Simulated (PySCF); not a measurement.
Constitutional and geometric isomers with formula H8N2Si2. Gas-phase values, no solvent. One relaxed conformer stands for each flexible species; it need not be the lowest. Strings in code marks are SMILES.

All values below come from PySCF 2.14.0 with PBE0-D4/def2-TZVP. All candidates: neutral, multiplicity 1. Excitations are Tamm–Dancoff values on a coarser integration grid. The basis has no diffuse functions, so Rydberg states are missing or too high.

* **HOMO**: -7.11 eV
* **T1 excitation (TDA)**: 5.62 eV
* **S1 excitation (TDA)**: 6.01 eV

### Question
Identify which member has these values.
(A) `N[SiH](N)[SiH3]`
(B) `N[SiH2]N[SiH3]`
(C) `N[SiH2][SiH2]N`

### Answer
A, `N[SiH](N)[SiH3]`. The others give `N[SiH2]N[SiH3]`: -7.35 eV, 6.07 eV, 6.43 eV; `N[SiH2][SiH2]N`: -7.08 eV, 5.17 eV, 5.64 eV
